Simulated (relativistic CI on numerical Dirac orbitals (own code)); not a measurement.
# Np LXXXI: what numerical and physical settings do to a radial Dirac CI calculation

Reference input:

```
atom Np  Z=93  charge=80  electrons=13
nucleus A=237  rms_radius_fm=5.7436
hamiltonian dirac-coulomb  breit=on  qed=on  c_scale=1
orbitals kli  potential=per-configuration
slater_scale 1
correlation none
mixing on
grid step=0.0125 r_max=2
scf mixing=0.4 start=green max_iterations=150 tolerance=2e-08 node_fill=0.05
configurations
  [Ne] 3s2 3p
  [Ne] 3s2 3d
  [Ne] 3s 3p2
end
```

Computed lowest total energy -19931.00653 Ha, first excitation 1987955.6 cm⁻¹, 24 SCF steps. Runs with settings changed; * marks those that are bad on purpose (the QED terms keep the true α when c is scaled):

```csv
Changed,Outcome,Lowest level,ΔE (Ha),First excitation (cm⁻¹),SCF steps,Message
"SCF tolerance 1e-05, Slater scale 0.6, node fill of the KLI weights 0.01",converged,3s2.3p 2P°_1/2,0.00794,1975914.3,21,
"iteration limit 20, node fill of the KLI weights 0, speed of light × 2",converged,3s2.3p 2P°_1/2,1800,1482699.8,24,
iteration limit 2 *,not converged,,,,2,SCF of 1s2 2s2 2p6 3s2 3p did not converge
```
